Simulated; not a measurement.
Values are calculated unless marked as measured or tabulated.
Kinetic energies: the exact non-interacting value of the Kohn-Sham orbitals and orbital-free approximations, in hartree. Species: Os3+ [Xe] 4f14 5d5; Rg [Rn] 5f14 6d10 7s1; Pb3+ [Xe] 4f14 5d10 6s1; Si3+ [Ne] 3s1. Code: a radial shooting solver on a logarithmic mesh with Libxc functionals. Model: non-relativistic Kohn-Sham, LDA (Slater exchange, Perdew-Wang correlation), spin-polarised, spherical densities, point nucleus. Every spin shell is full or empty, so the densities are truly spherical. Functionals are evaluated on that one density, not self-consistently.

\begin{tabular}{lrrrr}
functional & Os3+ & Rg & Pb3+ & Si3+ \\ \hline
exact & 16278.8 & 40060.0 & 19510.9 & 285.451 \\
Thomas-Fermi & 15510 & 38400 & 18618 & 263.88 \\
von Weizsacker & 5864.0 & 12689 & 6846.2 & 181.87 \\
TF + vW & 21374 & 51089 & 25464 & 445.75 \\
TF + vW/9 & 16161 & 39810 & 19379 & 284.09 \\
LC94 & 16277 & 40076 & 19515 & 285.95 \\
Perdew 92 & 16163 & 39813 & 19380 & 284.13 \\
Thakkar & 16149 & 39715 & 19358 & 285.48 \\
Pearson & 16135 & 39762 & 19349 & 280.55 \\
PG1 & 18334 & 44438 & 21906 & 361.32 \\
DePristo-Kress & 16242 & 39980 & 19472 & 285.72 \\
\end{tabular}

Time and hardware: 4 timed runs behind this took 0.12 to 0.4 s of wall time each, on one thread (processor not recorded).
